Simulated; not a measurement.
Values are calculated unless marked as measured or tabulated.
Os V, configuration [Xe] 4f14 5d4. Level of theory: scalar-relativistic Kohn-Sham, PBEsol, spin-polarised, spherical densities, finite nucleus; open shells are filled with parallel spins first (spin-orbit coupling, left out, can overturn this in heavy ions); Fermi nuclear charge, rms radius 5.4126 fm (a radial shooting solver on a logarithmic mesh with Libxc functionals).

Local quantities along the radius. ELF = 1/(1 + alpha^2) is the electron localisation function; alpha = (tau - tau_W)/tau_unif compares the Pauli kinetic energy density with that of the uniform gas (summed over spins); r v_xc is r times the local exchange-correlation potential of spin up (hartree bohr). tau is taken from the large components.

r (bohr),ELF,alpha,r v_xc
0.001191,0.999,0.02407,-0.1282
0.001376,0.999,0.02507,-0.1394
0.001602,0.999,0.02642,-0.1531
0.00185,0.999,0.02804,-0.1679
0.002154,0.999,0.03022,-0.1853
0.002487,0.999,0.03284,-0.2037
0.002872,0.999,0.03620,-0.2240
0.003344,0.998,0.04079,-0.2472
0.003862,0.998,0.04651,-0.2711
0.004496,0.997,0.05457,-0.2978
0.005192,0.996,0.06496,-0.3245
0.006044,0.994,0.08020,-0.3535
0.006981,0.990,0.1007,-0.3812
0.008126,0.983,0.1324,-0.4099
0.009385,0.970,0.1773,-0.4358
0.01084,0.943,0.2452,-0.4594
0.01262,0.887,0.3561,-0.4810
0.01457,0.789,0.5170,-0.4978
0.01696,0.632,0.7628,-0.5119
0.01959,0.473,1.054,-0.5236
0.02281,0.361,1.331,-0.5390
0.02634,0.332,1.417,-0.5650
0.03067,0.386,1.261,-0.6136
0.03541,0.501,0.9970,-0.6779
0.0409,0.630,0.7659,-0.7480
0.04761,0.721,0.6228,-0.8151
0.05499,0.741,0.5908,-0.8633
0.06402,0.686,0.6772,-0.8923
0.07393,0.553,0.8986,-0.8997
0.08607,0.397,1.232,-0.9003
0.0994,0.346,1.375,-0.9256
0.1157,0.434,1.142,-1.010
0.1336,0.593,0.8285,-1.111
0.1543,0.704,0.6491,-1.191
0.1797,0.707,0.6432,-1.220
0.2075,0.572,0.8644,-1.187
0.2416,0.340,1.393,-1.118
0.279,0.275,1.622,-1.120
0.3248,0.437,1.136,-1.253
0.3751,0.637,0.7553,-1.375
0.4366,0.714,0.6322,-1.450
0.5043,0.677,0.6906,-1.436
0.5824,0.550,0.9044,-1.354
0.678,0.388,1.255,-1.244
0.783,0.336,1.407,-1.187
0.9115,0.429,1.154,-1.204
1.053,0.575,0.8606,-1.234
1.226,0.652,0.7306,-1.232
1.415,0.629,0.7676,-1.184
1.648,0.525,0.9517,-1.087
1.903,0.378,1.283,-0.9528
2.198,0.226,1.850,-0.7785
2.558,0.102,2.960,-0.5891
2.955,0.037,5.132,-0.4784
3.44,0.009,10.65,-0.4197
3.972,0.002,25.50,-0.3256
4.625,0.000,80.99,-0.1973
5.341,0.000,312.7,-0.1023

On this mesh the ELF has minima near r = 0.026, 0.099, 0.28, 0.78 bohr, which separate the shells, and maxima near 0.055 (0.74), 0.18 (0.71), 0.44 (0.71), 1.2 (0.65).

The calculation behind this needed 0.28 s of wall time on one thread of Arm Neoverse V2. The host was shared, so the time is rough.
